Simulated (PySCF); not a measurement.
A geometry optimisation, step by step.

C₃H₆B₂.
Bonds: B1–B2, B2–C3, C3–C4, C4–C5 (double), C3–C5. Hydrogens: H6, H7 on B1; H8 on B2; H9 on C3; H10 on C4; H11 on C5.

Method: PySCF, PBE0-D3(BJ)/def2-SVP geometry optimisation, gas phase; density fitting, grid level 1; the optimiser is geomeTRIC in internal coordinates, started from a GFN2-xTB structure with every atom displaced at random (about 0.01 Å). The frame can shift and turn from step to step; on so coarse a grid that alone can change the energy by a few meV, and forces under 0.02 eV/Å are noise.

Step 0: E = -4547.8839 eV, largest atomic force 1.711 eV/Å
```
atom  x, y, z in Å  |  force x, y, z in eV/Å
B1      2.249    0.349    0.133   -1.078   0.815  -0.553
B2      0.736    0.025   -0.439   -0.058   0.022   0.982
C3     -0.565   -0.012    0.417    1.294   0.142   1.110
C4     -1.879    0.326   -0.189   -0.891  -0.574  -0.235
C5     -1.721   -0.932    0.039    0.129   1.141  -0.166
H6      2.656    1.472    0.155    0.176   0.463   0.006
H7      2.980   -0.450    0.520    1.050  -1.199   0.558
H8      0.583   -0.207   -1.585   -0.076  -0.165  -0.980
H9     -0.472    0.208    1.514    0.006  -0.108  -0.536
H10    -2.501    1.139   -0.510   -0.226   0.431  -0.173
H11    -2.028   -1.945    0.069   -0.326  -0.967  -0.012
```

Step 1: E = -4548.0167 eV, largest atomic force 0.437 eV/Å
```
atom  x, y, z in Å  |  force x, y, z in eV/Å
B1      2.600    0.491    0.233    0.169  -0.154   0.130
B2      1.082    0.122   -0.310   -0.051   0.015  -0.165
C3     -0.220    0.057    0.522   -0.154   0.014  -0.051
C4     -1.587    0.369   -0.127    0.167   0.265  -0.015
C5     -1.364   -0.871    0.095   -0.105  -0.412   0.102
H6      3.020    1.629    0.235    0.015   0.031  -0.016
H7      3.387   -0.354    0.638   -0.135   0.132  -0.098
H8      0.960   -0.111   -1.507    0.037   0.002   0.104
H9     -0.167    0.262    1.602    0.021   0.013   0.066
H10    -2.193    1.203   -0.464   -0.029  -0.006  -0.017
H11    -1.672   -1.915    0.110    0.065   0.100  -0.040
```

Step 2: E = -4548.0207 eV, largest atomic force 0.103 eV/Å
```
atom  x, y, z in Å  |  force x, y, z in eV/Å
B1      2.602    0.494    0.235    0.040  -0.017   0.007
B2      1.076    0.127   -0.296    0.008   0.010   0.023
C3     -0.227    0.055    0.536   -0.057  -0.006  -0.063
C4     -1.580    0.368   -0.133    0.093  -0.008   0.042
C5     -1.366   -0.876    0.095   -0.087   0.011   0.050
H6      3.029    1.631    0.228   -0.004   0.004   0.002
H7      3.388   -0.353    0.614   -0.034   0.019  -0.021
H8      0.955   -0.108   -1.489    0.022  -0.004   0.015
H9     -0.181    0.260    1.619    0.015   0.005  -0.012
H10    -2.180    1.202   -0.482   -0.023  -0.015  -0.010
H11    -1.670   -1.919    0.101    0.026   0.001  -0.031
```

Step 3: E = -4548.0215 eV, largest atomic force 0.084 eV/Å
```
atom  x, y, z in Å  |  force x, y, z in eV/Å
B1      2.607    0.497    0.237   -0.030   0.041  -0.019
B2      1.079    0.130   -0.292   -0.025  -0.009   0.035
C3     -0.231    0.054    0.532   -0.016  -0.004   0.011
C4     -1.583    0.367   -0.132    0.056  -0.023   0.009
C5     -1.373   -0.878    0.097   -0.014   0.078   0.027
H6      3.036    1.633    0.231   -0.009  -0.007   0.000
H7      3.390   -0.351    0.606    0.017  -0.032   0.007
H8      0.967   -0.108   -1.483    0.019  -0.006  -0.034
H9     -0.183    0.260    1.614    0.003   0.002  -0.006
H10    -2.186    1.199   -0.483   -0.013  -0.011  -0.006
H11    -1.676   -1.920    0.101    0.011  -0.028  -0.025
```

Step 4: E = -4548.0219 eV, largest atomic force 0.047 eV/Å
```
atom  x, y, z in Å  |  force x, y, z in eV/Å
B1      2.605    0.498    0.238   -0.019   0.034  -0.018
B2      1.078    0.130   -0.288   -0.012  -0.004   0.029
C3     -0.232    0.055    0.535    0.011  -0.005  -0.006
C4     -1.581    0.367   -0.131    0.006  -0.002  -0.007
C5     -1.372   -0.878    0.096   -0.014   0.031   0.032
H6      3.035    1.634    0.231   -0.004  -0.004   0.001
H7      3.388   -0.352    0.603    0.019  -0.027   0.011
H8      0.970   -0.110   -1.480    0.007  -0.002  -0.019
H9     -0.185    0.262    1.617    0.000  -0.001  -0.002
H10    -2.186    1.196   -0.486   -0.005  -0.005  -0.002
H11    -1.671   -1.921    0.095    0.009  -0.013  -0.019
```

Step 5: E = -4548.0221 eV, largest atomic force 0.027 eV/Å
```
atom  x, y, z in Å  |  force x, y, z in eV/Å
B1      2.604    0.500    0.238   -0.004   0.004   0.002
B2      1.077    0.131   -0.284   -0.001   0.000   0.003
C3     -0.234    0.056    0.537    0.022  -0.002  -0.005
C4     -1.582    0.367   -0.131   -0.017   0.002  -0.015
C5     -1.372   -0.878    0.096   -0.009  -0.002   0.025
H6      3.035    1.636    0.230    0.001   0.000  -0.001
H7      3.388   -0.353    0.601    0.004  -0.003   0.002
H8      0.974   -0.111   -1.477    0.000   0.002  -0.001
H9     -0.188    0.263    1.619   -0.004  -0.001   0.000
H10    -2.189    1.193   -0.489    0.003   0.001   0.002
H11    -1.665   -1.923    0.088    0.005   0.000  -0.011
```

Step 6: E = -4548.0221 eV, largest atomic force under 0.02 eV/Å
```
atom  x, y, z in Å  |  force x, y, z in eV/Å
B1      2.604    0.502    0.240    0.003  -0.005   0.001
B2      1.077    0.132   -0.283    0.000   0.000  -0.003
C3     -0.235    0.056    0.538    0.014  -0.001  -0.002
C4     -1.583    0.366   -0.132   -0.013  -0.002  -0.011
C5     -1.372   -0.878    0.096   -0.004  -0.004   0.016
H6      3.035    1.637    0.231    0.001   0.001   0.000
H7      3.388   -0.352    0.601   -0.002   0.004   0.001
H8      0.976   -0.111   -1.476   -0.001   0.002   0.004
H9     -0.189    0.263    1.619   -0.004   0.000   0.000
H10    -2.190    1.191   -0.491    0.003   0.003   0.002
H11    -1.663   -1.924    0.085    0.003   0.001  -0.007
```

Problem. Summarise the path.

Solution. The energy falls by 0.1381 eV from step 0 to step 6; nine tenths of that is first reached at step 1. It falls at every step. The largest force goes from 1.711 to under 0.02 eV/Å. Among the bonds B1–H7 changes most, from 1.150 to 1.214 Å; the atoms move by 0.053 Å rms after alignment.

The cost below is that of the whole optimisation. The run took 18 s of wall time on one thread, Arm Neoverse V2 (aarch64), no GPU, shared host with 96 logical CPUs at a one-minute load of 34, and the process peaked at 0.40 GiB of memory.
